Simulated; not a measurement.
Reaction (ligand exchange at a Ge–O bond): `C[SiH2][GeH2][OH]` + H–F → `C[SiH2][GeH2][F]` + H₂O

Calculated with an electronic-structure code (gas phase, PBE0-D4/def2-TZVP geometries, no zero-point term in ΔE). CCSD(T)/CBS adds triple-zeta CCSD(T) − MP2 to the extrapolated MP2 energy (def2 sets, frozen cores). This one scheme is used for every species. Functionals use def2-TZVPP. HSE06 is defined as in plane-wave codes. For Ge outer-core shells are correlated without core-valence functions, which leaves a few kJ/mol of doubt a bond. Scalar relativity is left out up to krypton. Each species was taken in one conformer, which may not be the lowest.

`C[SiH2][GeH2][OH]`:

```xyz
12

C     0.105    1.704   -0.838
Si    0.014   -0.155   -1.055
Ge   -0.552   -1.210    1.012
O     0.678   -0.771    2.246
H    -0.871    2.108   -0.561
H     0.427    2.189   -1.762
H     0.814    1.960   -0.048
H     1.333   -0.694   -1.493
H    -0.992   -0.527   -2.089
H    -1.863   -0.686    1.625
H    -0.624   -2.752    0.904
H     1.532   -1.167    2.059
```

H–F:

```xyz
2

F     0.050   -0.212   -0.405
H    -0.050    0.212    0.405
```

`C[SiH2][GeH2][F]`:

Z-matrix (Å, degrees):
```
C
Si 1 1.871
H 1 1.092 2 110.2
H 1 1.092 2 110.9 3 -119.8
H 1 1.092 2 110.7 3 120.0
Ge 2 2.386 1 109.9 3 57.6
H 2 1.488 1 111.3 3 -62.1
H 2 1.490 1 111.6 3 177.0
F 6 1.756 2 105.5 1 -51.1
H 6 1.542 2 114.7 1 63.6
H 6 1.540 2 115.9 1 -167.1
```

H₂O:

Cartesian coordinates in Å:
```
O 0.143 -0.311 0.186
H -0.198 0.497 0.576
H 0.056 -0.186 -0.762
```

| level | ΔE (kJ/mol) | difference from CCSD(T)/CBS |
| --- | --- | --- |
| PBE-D4 | -36.8 | -2.3 |
| revPBE-D4 | -35.5 | -1.0 |
| BHLYP-D4 | -41.1 | -6.6 |
| CAM-B3LYP-D4 | -41.7 | -7.2 |
| ωB97X-V | -40.5 | -6.0 |
| ωB97M-V | -39.6 | -5.1 |
| B2PLYP | -39.2 | -4.7 |
| revPBE | -40.3 | -5.8 |
| r2SCAN | -40.1 | -5.6 |
| PBE0 | -38.0 | -3.5 |
| HSE06 | -37.7 | -3.2 |
| CAM-B3LYP | -43.6 | -9.1 |
| RPA@PBE/def2-TZVPP | -33.5 | 1.0 |
| HF/def2-SVP | -49.5 | -15.0 |
| SCS-MP2/def2-TZVPP | -34.3 | 0.2 |
| CCSD/CBS(def2) | -36.3 | -1.8 |
| CCSD(T)/CBS | -34.5 | 0 |

Largest T1 diagnostic among the species: 0.012.

Leaving LDA and LC-ωPBE aside and taking each functional with its dispersion term where it has one, the values, not all of them listed here, spread over 8.1 kJ/mol, from B97M-V to PBE-QIDH. LDA lies +5.6 kJ/mol from PBE without D4. The D4 term adds +3.2 kJ/mol with B3LYP and +1.8 kJ/mol with PBE0; it sums over pairs of atoms, weighted by their polarisabilities, and B3LYP, whose exchange is more repulsive, gets the larger term. At CCSD(T), def2-SVP lies −5.1 kJ/mol from the extrapolated value and def2-TZVPP +1.5 kJ/mol.

B3LYP here is the variant with VWN-RPA as its local correlation; programs differ in this.

CCSD(T)/CBS has its own doubt, a few kJ/mol and more with outer-core shells, so smaller differences from it don't rank the levels.

Wall-clock times of runs on species here (2 to 12 atoms): revPBE-D4/def2-TZVPP single point (4 runs), 0.15 to 6.5 s each on 2 to 4 threads; BHLYP-D4/def2-TZVPP single point (4 runs), 0.2 to 9.5 s each on 2 to 4 threads; B3LYP-D4/def2-TZVPP single point (4 runs), 0.25 to 14 s each on 2 to 4 threads; B97M-V/def2-TZVPP single point (4 runs), 0.45 to 17 s each on 2 to 4 threads; LC-wPBE/def2-TZVPP single point (2 runs), 2.8 to 9 s each on 4 threads; CCSD(T)/def2-TZVPP single point (4 runs), 0.25 s to 5.1 min each on 2 to 4 threads. They ran on Arm Neoverse V2 or Intel Xeon at 2.5 GHz (where recorded). Some hosts were shared, and the program was a development build.
